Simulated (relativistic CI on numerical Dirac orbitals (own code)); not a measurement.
**Ra LXXXVII: sensitivity of the levels to the model**

Base calculation: Dirac-Coulomb-Breit CI, orbitals from a KLI potential per configuration, QED by a radiative potential, unscaled Slater integrals.

Configurations in the expansion: 1s2, 1s.2s, 1s.2p, 1s.3s, 1s.3p, 1s.3d, 1s.4s, 1s.4p, 1s.4d, 1s.4f, 1s.5s, 1s.5p, 1s.5d, 1s.5f, 1s.5g, 1s.6s, 1s.6p, 1s.6d, 2s2. Levels of other configurations are missing.

Variants: (1) QED terms removed. Shifts of the energy above 1s2 1S_0, in eV, for the lowest level and the first level of each name with at least 55 % of one term (blank where a level changes its place among those of its configuration and J or its character, or is not in the variant):

```
      Level    Base  Δ(1)
   1s2 1S_0       0     0
 1s.2s 3S_1   86715  +180
1s.2p 3P°_1   86857  +215
 1s.2s 1S_0   86944  +180
1s.2p 3P°_0   86947  +215
1s.2p 3P°_2   90384  +214
1s.2p 1P°_1   90445  +214
 1s.3s 3S_1  103899  +210
1s.3p 3P°_1  103936  +220
1s.3p 3P°_0  103959  +220
 1s.3s 1S_0  103960  +210
1s.3p 3P°_2  104987  +220
 1s.3d 3D_2  104996  +222
 1s.3d 3D_1  105004  +222
1s.3p 1P°_1  105006  +220
 1s.3d 3D_3  105273  +222
 1s.3d 1D_2  105278  +222
 1s.4s 3S_1  109739  +217
1s.4p 3P°_1  109754  +221
1s.4p 3P°_0  109763  +221
 1s.4s 1S_0  109764  +217
1s.4p 3P°_2  110193  +221
```

At this charge energies of transitions that change n are usually good to better than 1 %, and those within a shell (Δn = 0) to a few per cent.

Ionisation energy from the two ground configurations alone: base 116847 eV; QED terms removed 117070 eV. The NIST ASD value (theoretical) is 116854 eV.

LS names give the leading component of a level, which can be under half, so a name can repeat, a term be missing and a line seem to break the LS rules.

Of two timed runs behind this, the shorter took 0.33 s of wall time and the longer 2.4 s, on one thread (processor not recorded).
